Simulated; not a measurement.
Ru2+, 42 electrons, occupied as [Kr] 4d6. Calculated with a radial shooting solver on a logarithmic mesh with Libxc functionals: scalar-relativistic Kohn-Sham, PBEsol, spin-unpolarised, spherical densities, point nucleus.

X-ray form factor f0, the Fourier transform of the density (f0(0) = 42):

| sin(theta)/lambda (1/angstrom) | f0 (electrons) |
|---|---|
| 0.05 | 41.439 |
| 0.1 | 39.879 |
| 0.15 | 37.629 |
| 0.2 | 35.047 |
| 0.25 | 32.427 |
| 0.3 | 29.963 |
| 0.4 | 25.817 |
| 0.5 | 22.724 |
| 0.6 | 20.400 |
| 0.8 | 16.896 |
| 1 | 13.949 |
| 1.25 | 10.815 |
| 1.5 | 8.513 |
| 2 | 6.095 |

The calculation behind this needed 0.14 s of wall time on one thread (processor not recorded).
